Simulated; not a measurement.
The numbers below are computed, except where a source is named.
Q: Po XLVI, 39 electrons, occupied as [Kr] 4d3 (the NIST ground configuration). Level of theory: Dirac Kohn-Sham, PBEsol, spin-unpolarised, spherical densities, point nucleus; open shells are shared between the two j in proportion to 2j + 1 (a radial shooting solver on a logarithmic mesh with Libxc functionals).

Spin-orbit splittings of the eigenvalues, e(l+1/2) - e(l-1/2), with zeta = 2 splitting/(2l+1) and mean radii in bohr:

shell  occ.  splitting (eV)  zeta (eV)  <r> j=l-1/2  <r> j=l+1/2
2p        6               ?          ?      0.05290      0.06205
3p        6           566.8      377.9       0.1569       0.1728
3d       10           120.5      48.22       0.1496       0.1543
4p        6           180.8      120.6       0.3337       0.3576
4d        3           38.08      15.23       0.3451       0.3517

Estimate the 2p splitting.

A: 2457 eV (zeta = 1638 eV).

Run time: the calculation behind this took 0.15 s (wall time) on one thread (processor not recorded).
